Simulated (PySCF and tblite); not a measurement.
Results of a calculation; reference values are marked as such.
Bond rotations in several molecules: saddles from GFN2-xTB searches, energies PBE0/pcSseg-1 + D3(BJ) // GFN2-xTB, GFN2-xTB thermal terms, Eyring rates at 298.15 K with equivalent paths and no tunnelling (PySCF, tblite). ΔE(end) is the energy of the other minimum.

Question: Order these motions by free-energy barrier at 298.15 K, lowest first.
A. [CH2:1]=[C:2]([CH3:3])[BH:4][NH:5][BH:6][F:7]: rotation about the B4–C2 bond (torsion N5–B4–C2–C1 from -47° to 47°, rising)
B. [CH2:1]=[C:2]([CH2:3][F:4])[Se:5][Se:6][CH3:7]: rotation about the Se5–Se6 bond (torsion C2–Se5–Se6–C7 from -85° to 87°, rising)
C. [CH3:1][C:2]#[C:3][CH2:4][S:5][B:6]([Cl:7])[Cl:8]: rotation about the B6–S5 bond (torsion Cl7–B6–S5–C4 from 2° to 178°, rising)
D. [CH2:1]=[CH:2][N:3]([CH3:4])[C:5]([CH3:6])=[O:7]: rotation about the C2–N3 bond (torsion C1–C2–N3–C4 from 0° to 144°, rising)

Answer: A (2.9 kcal/mol), D (6.1 kcal/mol), B (9.8 kcal/mol), C (13.9 kcal/mol).

Question: Give the values.

Answer: 
```
                                         molecule                                                                            motion  ΔE‡ (kcal/mol)   ΔG‡  ΔE(end)   k (s⁻¹)
    [CH2:1]=[C:2]([CH3:3])[BH:4][NH:5][BH:6][F:7]      rotation about the B4–C2 bond (torsion N5–B4–C2–C1 from -47° to 47°, rising)             2.3   2.9     same  4.8×10¹⁰
 [CH2:1]=[CH:2][N:3]([CH3:4])[C:5]([CH3:6])=[O:7]       rotation about the C2–N3 bond (torsion C1–C2–N3–C4 from 0° to 144°, rising)             7.1   6.1      5.0   4.4×10⁸
   [CH2:1]=[C:2]([CH2:3][F:4])[Se:5][Se:6][CH3:7]  rotation about the Se5–Se6 bond (torsion C2–Se5–Se6–C7 from -85° to 87°, rising)             9.0   9.8      2.0     4×10⁵
[CH3:1][C:2]#[C:3][CH2:4][S:5][B:6]([Cl:7])[Cl:8]      rotation about the B6–S5 bond (torsion Cl7–B6–S5–C4 from 2° to 178°, rising)            13.8  13.9     same       779
```

Such barriers can be off by 1 to 3 kcal/mol. Paths on which GFN2-xTB and DFT differ by 4 kcal/mol or more were left out.

For scale, the study of C=C(C)BNBF took 45 s on 1 thread of Intel Xeon Platinum 8488C (shared host) (rough), peak memory 0.75 GiB, launched as `OMP_NUM_THREADS=1 python ens_run.py task.json out`.
